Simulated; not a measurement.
Results of a calculation; reference values are marked as such.
All-electron atom: Cm89+ in [He] 2s2 2p3 (the NIST ground configuration).

Code: a radial shooting solver on a logarithmic mesh with Libxc functionals. Model: Dirac Kohn-Sham, PBE, spin-unpolarised, spherical densities, point nucleus; open shells are shared between the two j in proportion to 2j + 1.

Energy parts (Ry):
total: -33640.5998
kinetic: 46270.8598
electron-nucleus: -80905.3402
Hartree: 1290.5809
exchange-correlation: -296.7004

Orbitals (lengths in bohr, moments of r in powers of bohr):
| orbital | occ. | eigenvalue (Ry) | <r^2> | <r> | <r^4> | small-component weight |
|---|---|---|---|---|---|---|
| 1s1/2 | 2 | -10292.98 | 0.0002297 | 0.01275 | 1.530e-07 | 1.42e-01 |
| 2s1/2 | 2 | -2541.882 | 0.003210 | 0.05152 | 0.00001832 | 3.52e-02 |
| 2p1/2 | 1 | -2502.597 | 0.002166 | 0.04128 | 0.00001009 | 3.50e-02 |
| 2p3/2 | 2 | -2130.390 | 0.003214 | 0.05147 | 0.00001991 | 2.95e-02 |

The highest occupied level is 2p3/2 at -28985 eV. For comparison, the ionisation energy in NIST's Atomic Spectra Database is 29100 eV (theoretical). In exact Kohn-Sham theory the highest level is minus the ionisation energy, but local and semilocal functionals leave it too shallow, through self-interaction and a potential that decays too fast; potentials with the right tail come closer. The density falls to 0.001 e/bohr^3 at r = 0.23 bohr.

Beside tabulated values, note that spin-unpolarised runs miss the spin-polarisation part of the exchange energy of open shells.

The calculation behind this took 0.03 s on one thread (processor not recorded).
